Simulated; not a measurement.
Kinetic energies: the exact non-interacting value of the Kohn-Sham orbitals and orbital-free approximations, in hartree. Species: Ca [Ar] 4s2; Ag14+ [Ar] 3d10 4s2 4p3; La3+ [Xe]; Gd3+ [Xe] 4f7; Og [Rn] 5f14 6d10 7s2 7p6. Method: non-relativistic Kohn-Sham, LDA (Slater exchange, Perdew-Wang correlation), spin-polarised, spherical densities, point nucleus; computed with a radial shooting solver on a logarithmic mesh with Libxc functionals. Every spin shell is full or empty, so the densities are truly spherical. Functionals are evaluated on that one density, not self-consistently.

| functional | Ca | Ag14+ | La3+ | Gd3+ | Og |
|---|---|---|---|---|---|
| exact | 674.655 | 5122.65 | 8212.33 | 10811.0 | 46306.8 |
| Thomas-Fermi | 627.72 | 4843.5 | 7790.2 | 10271 | 44418 |
| TF + vW/5 | 704.01 | 5285.5 | 8443.9 | 11099 | 47293 |
| LC94 | 675.06 | 5127.3 | 8213.9 | 10810 | 46319 |
| APBEK | 675.86 | 5130.3 | 8217.6 | 10814 | 46323 |
| revAPBEK | 677.96 | 5140.0 | 8231.2 | 10830 | 46375 |
| Perdew 92 | 670.18 | 5089.5 | 8154.1 | 10732 | 46018 |
| Thakkar | 673.09 | 5096.4 | 8157.8 | 10731 | 45893 |
| Pearson | 665.07 | 5074.0 | 8136.2 | 10711 | 45962 |
| DePristo-Kress | 674.58 | 5119.6 | 8199.3 | 10789 | 46206 |
| Ernzerhof | 673.58 | 5105.0 | 8174.5 | 10757 | 46094 |

Cost: 5 timed runs behind this took 0.15 to 0.34 s of wall time each (median 0.22 s), on one thread (processor not recorded).
